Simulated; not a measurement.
Results of a calculation; reference values are marked as such.
Species: the einsteinium ion Es97+. Configuration: [He] (the NIST ground configuration). Level of theory: scalar-relativistic Kohn-Sham, PBE, spin-polarised, spherical densities, point nucleus (a radial shooting solver on a logarithmic mesh with Libxc functionals).

Radial electron density D(r) = 4 pi r^2 rho(r):

r (bohr),D(r) (e/bohr)
0.0008493,22.94
0.0009808,27.27
0.001133,32.30
0.001308,38.06
0.001511,44.62
0.001759,52.42
0.002031,60.61
0.002346,69.51
0.002709,78.95
0.003129,88.68
0.003642,98.87
0.004207,107.9
0.004858,115.8
0.00561,121.9
0.006479,125.3
0.007543,125.4
0.008711,121.5
0.01006,113.7
0.01162,102.1
0.01342,87.42
0.0155,70.87
0.01804,53.01
0.02083,37.34
0.02406,24.15
0.02779,14.16
0.03209,7.415
0.03736,3.248
0.04315,1.270
0.04983,0.4167

D(r) has 1 maximum, at r = 0.00702 bohr.

The calculation behind this took 0.04 s of wall time on one thread (processor not recorded).
